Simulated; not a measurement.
A set of 12 reactions (group exchange), with CCSD(T)/CBS values in kJ/mol:

```json
{"reaction": "`C#C[Si](F)(Cl)Cl` + `C[O][GeH]([F])[F]` → `C#[C][Ge]([F])([F])[O]C` + `F[SiH](Cl)Cl`", "ΔE": "22.4"}
{"reaction": "`CCB[SeH]` + `[NH2][GeH]` → `C[CH2][Ge][NH2]` + `B[SeH]`", "ΔE": "12.5"}
{"reaction": "`C=C(F)B(O)F` + `CS[SiH3]` → `OB(F)S[SiH3]` + `C=C(C)F`", "ΔE": "-82.4"}
{"reaction": "`C=CB(C)[SiH3]` + `BN(C)[SiH3]` → `BN([SiH3])CC=C` + `CB[SiH3]`", "ΔE": "48.3"}
{"reaction": "`C[CH](C)[GeH3]` + `Cl[CH2][GeH3]` → `C[CH](Cl)[GeH3]` + `C[CH2][GeH3]`", "ΔE": "-8.4"}
{"reaction": "`[CH3][Al]([OH])[CH2]F` + `FC1CC1` → `FCC1(F)CC1` + `[CH3][AlH][OH]`", "ΔE": "-5.9"}
{"reaction": "`CBN[SiH3]` + `C/C=C(\\O)Cl` → `O/C(Cl)=C/[SiH3]` + `CBNC`", "ΔE": "68.9"}
{"reaction": "`CCC(=O)CC(C)=O` + `c1ccccc1` → `CC(=O)CC(=O)c1ccccc1` + `CC`", "ΔE": "-10.4"}
{"reaction": "`O[C](F)(F)[GeH3]` + `C=C[SiH3]` → `C=[C]([SiH3])[GeH3]` + `OC(F)F`", "ΔE": "-46.5"}
{"reaction": "`[CH3][SnH]([F])[NH]C(C)(C)C` + `[F][InH][Cl]` → `C[C](C)(C)[In]([F])[Cl]` + `[CH3][SnH]([NH2])[F]`", "ΔE": "-40.4"}
{"reaction": "`CCCBO` + `BCCl` → `BC(Cl)BO` + `CCC`", "ΔE": "-31.4"}
{"reaction": "`[SiH3][GeH2][SiH2][GeH2][SiH2][GeH3]` + `CO[SiH](N)O` → `CO[Si](N)(O)[SiH3]` + `[GeH3][SiH2][GeH2][SiH2][GeH3]`", "ΔE": "34.0"}
```

Gas-phase electronic energies from the program, PBE0-D4/def2-TZVP geometries. CBS: MP2 limit from def2 TZ/QZ plus the TZ coupled-cluster correction, frozen cores. This one scheme is used for every species. Double bonds are as drawn, so ΔE can hold a change between cis and trans. Functionals use def2-TZVPP. B3LYP here is the variant with VWN-RPA as its local correlation; programs differ in this. Elements past krypton have def2 core potentials. For Ge, In, Se, Sn outer-core shells are correlated without core-valence functions, which leaves a few kJ/mol of doubt a bond. Scalar relativity is left out up to krypton. Each species was taken in one conformer, which may not be the lowest.

Give the mean, mean absolute and largest difference (level minus CCSD(T)/CBS, kJ/mol) for: PBE-D4, r2SCAN-D4, PBE0-D4, ωB97M-V, PBE, r2SCAN, B3LYP, HF/def2-TZVPP, CCSD/def2-TZVPP, CCSD(T)/def2-TZVPP, HF/def2-QZVPP, SCS-MP2/def2-QZVPP, HF/CBS(def2), MP2/CBS(def2). (Estimate.)

Computed: 
```json
{"level": "PBE-D4", "mean": "-0.1", "mean absolute": "5.5", "largest": "-12.8"}
{"level": "r2SCAN-D4", "mean": "0.4", "mean absolute": "4.4", "largest": "8.0"}
{"level": "PBE0-D4", "mean": "0.3", "mean absolute": "3.6", "largest": "7.6"}
{"level": "ωB97M-V", "mean": "1.9", "mean absolute": "2.9", "largest": "11.4"}
{"level": "PBE", "mean": "0.2", "mean absolute": "6.3", "largest": "-13.5"}
{"level": "r2SCAN", "mean": "0.5", "mean absolute": "4.2", "largest": "8.8"}
{"level": "B3LYP", "mean": "1.7", "mean absolute": "4.9", "largest": "10.1"}
{"level": "HF/def2-TZVPP", "mean": "2.6", "mean absolute": "6.4", "largest": "15.5"}
{"level": "CCSD/def2-TZVPP", "mean": "0.1", "mean absolute": "2.6", "largest": "7.6"}
{"level": "CCSD(T)/def2-TZVPP", "mean": "-0.8", "mean absolute": "2.2", "largest": "6.6"}
{"level": "HF/def2-QZVPP", "mean": "3.0", "mean absolute": "6.5", "largest": "15.4"}
{"level": "SCS-MP2/def2-QZVPP", "mean": "-0.7", "mean absolute": "1.4", "largest": "-4.2"}
{"level": "HF/CBS(def2)", "mean": "3.0", "mean absolute": "6.5", "largest": "15.4"}
{"level": "MP2/CBS(def2)", "mean": "-1.6", "mean absolute": "3.4", "largest": "-9.2"}
```

The largest T1 diagnostic in the set is 0.015, for `[F][InH][Cl]` (customary mark 0.02).

CCSD(T)/CBS is a level of theory with its own doubt, and the functionals carry their triple-zeta basis error, so these figures describe this set and don't rank the functionals.

Wall-clock times of runs on species here (4 to 22 atoms): PBE-D4/def2-TZVPP single point (48 runs), 0.75 to 10 s each on 2 to 6 threads, plus one NVIDIA H100 GPU for 8 of the runs; r2SCAN-D4/def2-TZVPP single point (48 runs), 1.1 to 12 s each on 2 to 6 threads, plus one NVIDIA H100 GPU for 8 of the runs; wB97M-V/def2-TZVPP single point (48 runs), 3.3 to 37 s each on 2 to 6 threads, plus one NVIDIA H100 GPU for 8 of the runs; MP2/def2-QZVPP single point (44 runs), 3.3 to 41 s each on 2 to 6 threads, plus one NVIDIA H100 GPU for 9 of the runs; CCSD(T)/def2-TZVPP single point (48 runs), 5.5 s to 11 min each on 2 to 6 threads, plus one NVIDIA H100 GPU for 9 of the runs; CCSD(T)/def2-QZVPP single point (4 runs), 23 s to 4.8 min each on 2 threads, plus one NVIDIA H100 GPU for one of the runs. They ran on various AMD EPYC, Arm Neoverse and Intel Xeon processors (where recorded). Some hosts and some GPUs were shared, so the times are rough. The program was a development build.
